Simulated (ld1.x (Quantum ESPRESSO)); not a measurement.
# Cutoff test, V, TM

```
Element                 : V (Z = 23)
Generator               : ld1.x (Quantum ESPRESSO) 7.5
Type                    : norm-conserving Troullier–Martins (Kleinman–Bylander form)
Functional              : PBEsol
Relativity              : scalar-relativistic
Frozen core             : [Ar]
Valence charge          : 5
Reference configuration : 3d3 4s1.75 4p0 (charge +0.25)
Partial waves           : 4p (bound, empty): rc 2.95 bohr; 3d (bound): rc 1.25 bohr; 4s (bound): rc 2.95 bohr
Local potential         : the s channel
Core correction         : Bessel-smoothed model core inside 0.85 bohr
```

The pseudo-atom Hamiltonian at the reference potential is diagonalised in spherical Bessel functions j_l(qr) that vanish at 20 bohr, with q² up to the cutoff. All-electron valence levels (Ry): 4p -0.1971, 3d -0.5090, 4s -0.4551.

Task: How do the lowest levels (Ry) of each channel move with the cutoff, and are there ghosts?

Result:

| cutoff (Ry) | p #1 | d #1 | d #2 | s #1 | s #2 | f #1 | f #2 | Σ f·Δε (mRy) |
| --- | --- | --- | --- | --- | --- | --- | --- | --- |
| 8 | -0.1971 | -0.0036 | 0.0746 | -0.4532 | -0.0464 | 0.0695 | 0.1824 | 1519.4 |
| 15 | -0.1971 | -0.0040 | 0.0740 | -0.4549 | -0.0466 | 0.0695 | 0.1824 | 1515.4 |
| 25 | -0.1971 | -0.0063 | 0.0704 | -0.4550 | -0.0466 | 0.0695 | 0.1824 | 1508.2 |
| 40 | -0.1971 | -0.0254 | 0.0490 | -0.4551 | -0.0466 | 0.0695 | 0.1824 | 1450.8 |
| 60 | -0.1971 | -0.2690 | 0.0122 | -0.4551 | -0.0466 | 0.0695 | 0.1824 | 719.9 |
| 90 | -0.1971 | -0.4828 | 0.0079 | -0.4551 | -0.0466 | 0.0695 | 0.1824 | 78.7 |
| 120 | -0.1971 | -0.5077 | 0.0076 | -0.4551 | -0.0466 | 0.0695 | 0.1824 | 3.7 |
| 180 | -0.1971 | -0.5089 | 0.0076 | -0.4551 | -0.0466 | 0.0695 | 0.1824 | 0.3 |
| 400 | -0.1971 | -0.5090 | 0.0076 | -0.4551 | -0.0466 | 0.0695 | 0.1824 | 0.0 |

Result: no extra level below or beside the all-electron valence levels (p, d, s, f tested); 10 mRy is reached at 120 Ry and 1 mRy at 140 Ry.

Its largest configuration-test error is -489 meV.

Timing: the calculation behind this took 1 s of wall time on one thread (processor not recorded).
